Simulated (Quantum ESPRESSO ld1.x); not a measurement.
Input file for ld1.x (Quantum ESPRESSO 7.5):

```
 &input
    zed=101.0,
    iswitch=1,
    rel=2,
    dft='RXC-VWN',
    config='[Ar] 3d10',
    rel_dist='energy',
    lsmall=.true.,
    prefix='ld1',
    max_out_wfc=37,
    file_charge='ld1.rho',
 /
```

Command: `OMP_NUM_THREADS=1 ld1.x < ld1.in > ld1.out`

Output (excerpt):

```
     Program LD1 v.7.5 starts

     --------------------------- All-electron run ----------------------------

     dirac relativistic calculation

     atomic number is101.00
     dft =RXC-VWN   lsd =0 sic =0 latt =0  beta=0.20 tr2=1.0E-14
     Exchange-correlation= RXC-VWN
                           (   3   2   0   0   0   0   0)
     mesh =2153 r(mesh) =  99.57185 a.u. xmin = -8.00 dx = 0.00800
     1 Ry =  13.60569312 eV, c = 137.03599908

     n l j   nl                  e(Ry)          e(Ha)          e(eV)
     Spin orbit split results
     1 0 0.5 1S 1( 2.00)    -11041.7678     -5520.8839   -150230.9045
     2 0 0.5 2S 1( 2.00)     -2439.3780     -1219.6890    -33189.4285
     2 1 0.5 2P 1( 2.00)     -2372.5740     -1186.2870    -32280.5140
     2 1 1.5 2P 1( 4.00)     -1923.9651      -961.9825    -26176.8786
     3 0 0.5 3S 1( 2.00)      -888.3811      -444.1906    -12087.0407
     3 1 0.5 3P 1( 2.00)      -859.6611      -429.8305    -11696.2848
     3 1 1.5 3P 1( 4.00)      -748.2902      -374.1451    -10181.0065
     3 2 1.5 3D 1( 4.00)      -707.5543      -353.7771     -9626.7660
     3 2 2.5 3D 1( 6.00)      -685.7039      -342.8519     -9329.4762
     Averaged results
     1 0     1S 1( 2.00)    -11041.7678     -5520.8839   -150230.9045
     2 0     2S 1( 2.00)     -2439.3780     -1219.6890    -33189.4285
     2 1     2P 1( 6.00)     -2073.5014     -1036.7507    -28211.4237
     3 0     3S 1( 2.00)      -888.3811      -444.1906    -12087.0407
     3 1     3P 1( 6.00)      -785.4138      -392.7069    -10686.0993
     3 2     3D 1(10.00)      -694.4440      -347.2220     -9448.3921

     final scf error:  2.4E-15 reached in  19 iterations

     Etot =  -61074.017884 Ry,  -30537.008942 Ha, -830954.345124 eV

     Ekin =   81773.755969 Ry,   40886.877984 Ha, 1112588.629227 eV
     Encl = -150668.639587 Ry,  -75334.319793 Ha,-2049951.273479 eV
     Eh   =    8341.732667 Ry,    4170.866334 Ha,  113495.054784 eV
     Exc  =    -520.866934 Ry,    -260.433467 Ha,   -7086.755656 eV
```

Run on one thread of a shared host, so times are rough (Intel(R) Xeon(R) Processor @ 2.60GHz): 0.6 s of CPU time, 0.65 s wall, 19 iterations on 2153 mesh points.
